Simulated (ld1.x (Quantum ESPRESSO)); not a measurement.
Bk (Z = 97) ultrasoft: all-electron and pseudo phase curves

ld1.x (Quantum ESPRESSO) 7.5 input, shortened:

```
&input
   title='Bk', zed=97., rel=2, dft='PBE', iswitch=3,
   config='[Rn] 5f9 6d0 7s2 7p0', rel_dist='average'
 /
 &inputp
   pseudotype=3, tm=.true., lloc=-1, rcloc=2.85,
   nlcc=.false.,
   which_augfun='PSQ', rmatch_augfun=1.05
 /
8
6S  1  0   2.00   0.00  2.15  2.25  0.0
7S  2  0   2.00   0.00  2.15  2.25  0.0
6P  2  1   6.00   0.00  2.60  2.85  0.0
7P  3  1   0.00   0.00  2.60  2.85  0.0
6D  3  2   0.00   0.00  3.70  4.30  0.0
6D  3  2   0.00   0.65  3.70  4.30  0.0
5F  4  3   9.00   0.00  1.30  1.50  0.0
5F  4  3   0.00   0.45  1.30  1.50  0.0
 &test
   configts(1)='5f9 6s2 6p6 6d0 7s2 7p0'
 /
```

Open shells are filled in proportion to 2j + 1 (rel_dist='average').

The phase is arctan(r·u′/u) with u = r·R(r), unwrapped; energies in Ry, scanned from -6 to 5 Ry. A pole is an energy at which the radial function vanishes at the test radius. The pseudo phase is shifted by a multiple of π to meet the all-electron one at the reference energy, and phase errors are pseudo minus all-electron; the curves can meet again beyond the range given. Levels narrower than the energy grid can be missing from the lists of poles. n/a: not evaluated, since a narrow level or a reset projector energy made the automatic matching unsafe.

```tsv
channel	radius (bohr)	reference energy (Ry)	poles, all-electron	poles, pseudo	unbroken range about the reference energy with phases within 0.05 rad	phase error 1 Ry above the reference energy (rad)
s	4.62	-0.29	0.08, 2.70	0.08, 2.57	below 1.1	-0.004
p1/2	4.62	-0.10	0.56, 3.35	0.55, 2.40	below 1.1	-0.022
p3/2	4.62	-0.06	-1.53, 0.89, 3.92	-1.53, 0.79, 1.94	below 0.9	-0.058
d3/2	4.62	-0.09	0.08, 2.00	0.14	-0.1 to 0.0	+1.561
d5/2	4.62	-0.06	0.15, 2.10	0.21	-0.1 to 0.1	+1.436
f5/2	4.62	-0.31	1.52, 4.00	1.52, 4.04	n/a	n/a
f7/2	4.62	-0.21	1.54, 4.04	1.54, 4.08	below 2.6	+0.000
```

A Bessel basis up to 400 Ry misses an occupied level by 0.03 Ry, so cutoffs and ghosts were not judged. Its overlap operator is not positive definite in a basis up to 400 Ry (lowest eigenvalue p3/2 -0.10, d3/2 -51.74, d5/2 -176.29), so the file is unfit for use: the generalised eigenproblem breaks down once the basis is large enough, and its test numbers describe a broken file.

Phases in the f5/2 channel:

| E (Ry) | all-electron | pseudo |
| --- | --- | --- |
| -6.00 | 1.484 | 1.484 |
| -5.74 | 1.483 | 1.483 |
| -5.48 | 1.481 | 1.481 |
| -5.22 | 1.479 | 1.479 |
| -4.96 | 1.476 | 1.476 |
| -4.70 | 1.474 | 1.474 |
| -4.44 | 1.471 | 1.471 |
| -4.18 | 1.468 | 1.468 |
| -3.92 | 1.465 | 1.465 |
| -3.66 | 1.462 | 1.462 |
| -3.40 | 1.458 | 1.458 |
| -3.14 | 1.454 | 1.454 |
| -2.88 | 1.449 | 1.449 |
| -2.62 | 1.444 | 1.444 |
| -2.36 | 1.438 | 1.438 |
| -2.10 | 1.431 | 1.431 |
| -1.84 | 1.423 | 1.423 |
| -1.58 | 1.413 | 1.413 |
| -1.32 | 1.401 | 1.401 |
| -1.06 | 1.386 | 1.386 |
| -0.80 | 1.365 | 1.365 |
| -0.54 | 1.335 | 1.335 |
| -0.28 | -1.788 | -1.788 |
| -0.02 | -1.895 | -1.895 |
| 0.24 | -2.030 | -2.030 |
| 0.50 | -2.438 | -2.438 |
| 0.76 | -3.819 | -3.819 |
| 1.02 | -4.446 | -4.445 |
| 1.28 | -4.626 | -4.626 |
| 1.54 | -4.720 | -4.720 |
| 1.80 | -4.794 | -4.794 |
| 2.06 | -4.885 | -4.883 |
| 2.32 | -5.070 | -5.063 |
| 2.58 | -6.014 | -5.948 |
| 2.84 | -7.426 | -7.405 |
| 3.10 | -7.667 | -7.660 |
| 3.36 | -7.755 | -7.750 |
| 3.62 | -7.805 | -7.801 |
| 3.88 | -7.840 | -7.836 |
| 4.14 | -7.870 | -7.865 |
| 4.40 | -7.899 | -7.892 |
| 4.66 | -7.933 | -7.922 |
| 4.92 | -7.979 | -7.961 |

The run behind this needed 8.1 s (wall time) on one thread (processor not recorded).
